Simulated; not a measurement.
Consider the formal exchange of groups at the Si–Ga bond: `S[SiH2][GaH][I]` + `BOCF` → `FCOB[SiH2]S` + `[GaH2][I]`.

Calculated with an electronic-structure code (gas phase, PBE0-D4/def2-TZVP geometries, no zero-point term in ΔE). CCSD(T)/CBS adds triple-zeta CCSD(T) − MP2 to the extrapolated MP2 energy (def2 sets, frozen cores). DFT in def2-TZVPP. Elements past krypton have def2 core potentials. For Ga, I outer-core shells are correlated without core-valence functions, which leaves a few kJ/mol of doubt a bond. Scalar relativity is left out up to krypton. One conformer a species, not always the lowest.

```tsv
level	ΔE (kcal/mol)
PBE-D4	12.3
r2SCAN-D4	11.6
B2PLYP	11.4
PBE0	11.3
SCS-MP2/def2-TZVPP	11.8
CCSD/def2-TZVPP	11.1
MP2/def2-QZVPP	13.4
CCSD/CBS(def2)	12.2
```

(1) What does CCSD(T)/CBS give? (An estimate is asked.)

Largest T1 diagnostic among the species: 0.013.

Answers

(1) Computed: +12.6 kcal/mol. The listed levels differ from it by -0.3, -1.0, -1.2, -1.3, -0.8, -1.5, 0.8, -0.4 kcal/mol.

The D4 term adds +1.8 kcal/mol with B3LYP and +1.0 kcal/mol with PBE0; it sums over pairs of atoms, weighted by their polarisabilities, and B3LYP, whose exchange is more repulsive, gets the larger term. In def2-TZVPP, CCSD(T) changes the Hartree–Fock value by +2.1 kcal/mol (the triples alone add +0.4 kcal/mol) and MP2 changes it by +3.5 kcal/mol.

CCSD(T)/CBS has its own doubt, a few kJ/mol and more with outer-core shells, so smaller differences from it don't rank the levels.

B3LYP here is the variant with VWN-RPA as its local correlation; programs differ in this.

Wall times of runs on species here (4 to 12 atoms): PBE-D4/def2-TZVPP single point (4 runs), 1.4 to 2 s each on 2 to 4 threads, plus one NVIDIA H100 GPU for one of the runs; PBE0-D4/def2-TZVP vibrational analysis (3 runs), 29 s to 1.8 min each on 2 to 4 threads. They ran on various AMD EPYC, Arm Neoverse and Intel Xeon processors (where recorded). Some hosts and some GPUs were shared with other jobs. The program was a development build.
